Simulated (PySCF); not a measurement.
**Substituent effects on chemical shifts**

Parent skeleton `[CH3:1][N+:2]([CH3:3])([CH3:4])[AlH3-:5]`; one hydrogen on atom 5 is replaced by X. Hydrogens on one atom are averaged.

- NMR shieldings at PBE0/pcSseg-1/GIAO
- coordinates at the PBE0-D3(BJ)/def2-SVP level
- program: PySCF
- single conformer, no solvent, relativity neglected, rapidly exchanging positions averaged

Scale: ¹³C (σref 184.41) and ¹H (σref 31.27) vs TMS; ¹⁵N (σref 265.67) against NH3; AlH4- for ²⁷Al (σref 489.28) (reference shieldings calculated alike).

Parent (X = H): C1/C3/C4 47.8, N2 42.3, Al5 84.0, H(C1)/H(C3)/H(C4) 2.41, H(Al5) 4.01 ppm. Effects are Δδ = δ(X) − δ(H), positive for deshielding.

Question: Order these by the shift of N2, most shielded first.
A. X = CH2F
B. X = NMe2
C. X = CCl3

Answer: A (+1.2 ppm), C (+3.2 ppm), B (+4.8 ppm).

Question: Order these by the shift of H(Al5), most shielded first.
A. X = 2-thienyl
B. X = CH2CF3
C. X = NMe2

Answer: C (-0.28 ppm), B (-0.04 ppm), A (+0.25 ppm).

Question: Order these by the shift of H(C1)/H(C3)/H(C4), most shielded first.
A. X = N=CH2
B. X = 2-thienyl
C. X = CH2F

Answer: C (-0.14 ppm), A (+0.05 ppm), B (+0.25 ppm).

Experimental scales use liquid or dissolved standards, which lie at an offset from isolated NH3 (liquid NH3: subtract about 20 ppm).

Time and hardware: 7 timed runs behind this (PBE0/pcSseg-1 NMR shielding; inputs of 17 to 25 atoms) needed 15 to 85 s of wall time each (median 50 s), on one thread of various Arm Neoverse and Intel Xeon processors. The hosts were shared, so the times are rough.
